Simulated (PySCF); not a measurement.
Geometries of 3 isomers of C3H8Ge, from PBE0-D3(BJ)/def2-SVP geometry optimisation, gas phase (PySCF). One conformer each, no zero-point energy, no frequencies.

Task: Which is lowest in electronic energy at this level?
A.
```xyz
12
angstrom
Ge    -0.074   -0.730   -1.664
C     -0.071   -0.776    0.308
C      0.521    0.462    0.888
C     -0.155    1.430    1.512
H      0.504   -1.669    0.603
H     -1.110   -0.921    0.643
H      1.605    0.583    0.757
H     -1.237    1.363    1.668
H      0.348    2.324    1.890
H      1.365   -0.537   -2.181
H     -0.945    0.442   -2.151
H     -0.636   -2.053   -2.223
```
B.
```xyz
12
angstrom
C     -0.949    0.351    0.425
C     -0.707   -0.881   -0.481
Ge     1.235   -0.572   -0.258
C      0.381    1.129    0.285
H     -1.070    0.018    1.469
H     -1.852    0.935    0.174
H     -0.999   -0.689   -1.525
H     -1.169   -1.824   -0.157
H      1.882   -1.362    0.899
H      2.163   -0.606   -1.490
H      0.725    1.674    1.175
H      0.363    1.827   -0.568
```
C.
```xyz
12
angstrom
C     -0.909    0.871   -0.672
C     -0.407   -0.155    0.026
C     -1.255   -1.031    0.898
Ge     1.501   -0.551   -0.075
H     -1.978    1.117   -0.633
H     -0.286    1.507   -1.308
H     -0.904   -1.013    1.944
H     -1.206   -2.084    0.573
H     -2.311   -0.719    0.887
H      2.188    0.445   -1.026
H      2.139   -0.453    1.326
H      1.718   -1.990   -0.587
```

Result: B. That is `[GeH2]1[CH2]C[CH2]1`, 5.1 kcal/mol below the next.

```
                   SMILES          atoms numbered as above       E (Eh)  relative (kcal/mol)  relative (kJ/mol)  dipole (D)
      C1[CH2][GeH2][CH2]1  [CH2:1]1[CH2:2][GeH2:3][CH2:4]1  -2195.35829                  0.0                0.0        0.34
           C=[C](C)[GeH3]   [CH2:1]=[C:2]([CH3:3])[GeH3:4]  -2195.35013                  5.1               21.4        0.67
[H][Ge]([H])([H])[CH2]C=C                                –  -2195.34999                  5.2               21.8        0.46
```

Timing: 3 timed runs behind this (PBE0-D3(BJ)/def2-SVP geometry optimisation; inputs of 12 atoms) needed 13 to 38 s of wall time each, on one thread of Arm Neoverse V2 (where recorded). Some hosts were shared, so the times are rough.
